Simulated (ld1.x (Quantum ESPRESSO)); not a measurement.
Pseudopotential generation for U (Z = 92): PAW, PBE, scalar-relativistic.

```json
{
  "Element": "uranium (U)",
  "Generator": "ld1.x (Quantum ESPRESSO) 7.5",
  "Type": "PAW",
  "Functional": "PBE",
  "Relativity": "scalar-relativistic",
  "Frozen core": "[Xe] 4f14 5d10",
  "Valence charge": "14",
  "Reference configuration": "5f4 6s2 6p6 6d0 7s2 7p0",
  "Partial waves": "6s (bound): rcut 2.10, rcutus 2.35 bohr; 7s (bound): rcut 2.10, rcutus 2.35 bohr; 6p (bound): rcut 2.80, rcutus 3.15 bohr; 7p (bound, empty): rcut 2.80, rcutus 3.15 bohr; 6d (bound, empty): rcut 2.70, rcutus 3.50 bohr; 6d channel at 0.65 Ry: rcut 2.70, rcutus 3.50 bohr; 5f (bound): rcut 1.75, rcutus 1.95 bohr; 5f channel at 4.95 Ry: rcut 1.75, rcutus 1.95 bohr",
  "Local potential": "all-electron potential smoothed inside 2.50 bohr (lloc = -1)",
  "Core correction": "Bessel-smoothed model core, default radius (core density twice the valence density)",
  "Augmentation charge": "BESSEL, radius 1.85 bohr"
}
```

Poles of the logarithmic derivatives, all-electron (AE) and pseudo (PS). p: poles at -1.5, 2.0 (AE) and -1.5, 1.8 (PS) Ry. d: poles at 0.3, 3.8 (AE) and 0.3, 4.0 (PS) Ry. f: poles at -0.0, 2.4 (AE) and -0.0, 2.4 (PS) Ry. Test radius 3.80 bohr.

- Configuration tests: test run stopped at test 2 of 7 (negative rho)
- Lowest eigenvalue of the overlap operator: -0.19 (p channel); it is negative, so in a basis up to 400 Ry S is not positive definite and the file is unfit for use

The ghost test of this file was not conclusive. Its overlap operator is not positive definite in a basis up to 400 Ry (lowest eigenvalue s -0.04, p -0.19), so the file is unfit for use: the generalised eigenproblem breaks down once the basis is large enough, and its test numbers describe a broken file.

The calculation behind this took 5 s of wall time on one thread (processor not recorded).
